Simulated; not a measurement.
Reactions of `OC(F)[SiH](O)F`.

Program: an electronic-structure code. Geometries: PBE0-D4/def2-TZVP. ΔE: electronic, gas phase. CCSD(T)/CBS adds triple-zeta CCSD(T) − MP2 to the extrapolated MP2 energy (def2 sets, frozen cores). This one scheme is used for every species. Functionals use def2-TZVPP. For Ge outer-core shells are correlated without core-valence functions, which leaves a few kJ/mol of doubt a bond. Scalar relativity is left out up to krypton. Each species was taken in one conformer, which may not be the lowest.

```tsv
reaction	B2PLYP (kcal/mol)	MP2/CBS(def2) (kcal/mol)	ωB97X-V (kcal/mol)
`O[C@@H](F)[Si@H](O)F` + `S[SiH2]Cl` → `O[SiH](F)S[SiH2]Cl` + `OCF`	-22.5	-25.6	-22.6
`O[C@@H](F)[Si@H](O)F` + `C[SiH](O)O` → `C[Si@H](O)O[Si@@H](O)F` + `OCF`	-40.8	-41.7	-39.9
`O[C@@H](F)[Si@H](O)F` + `O[SiH2]O` → `O[SiH2]OC(O)F` + `O[SiH2]F`	-0.6	0.6	-1.4
`O[C@@H](F)[Si@H](O)F` + `CBO` → `CBO[SiH](O)F` + `OCF`	-33.9	-34.4	-32.2
`O[C@@H](F)[Si@H](O)F` + `[NH2][GeH2][OH]` → `[OH][GeH2][NH][SiH](O)F` + `OCF`	-30.3	-31.9	-29.7
`O[C@@H](F)[Si@H](O)F` + NH₃ → `N[SiH](O)F` + `OCF`	-24.6	-25.0	-23.2
`O[C@@H](F)[Si@H](O)F` + `[OH][GeH3]` → `O[SiH](F)[O][GeH3]` + `OCF`	-40.5	-41.1	-39.0
```

(1) Give the CCSD(T)/CBS values in the same order. (Estimate.)

Largest T1 diagnostic: 0.012, for `O[C@@H](F)[Si@H](O)F`.

## Answers

(1) The program gave: -23.6, -41.1, 0.1, -33.7, -30.9, -24.0, -40.4 kcal/mol.

Wall-clock times of runs on species here (4 to 14 atoms): PBE0-D4/def2-TZVPP single point (17 runs), 0.4 to 10 s each on 2 to 4 threads, plus one NVIDIA H100 GPU for 3 of the runs; PBE0-D4/def2-TZVP vibrational analysis (12 runs), 7.5 s to 1.9 min each on 2 to 4 threads. They ran on various AMD EPYC, Arm Neoverse and Intel Xeon processors (where recorded). Some hosts and some GPUs were shared, so the times are rough. The program was a development build.
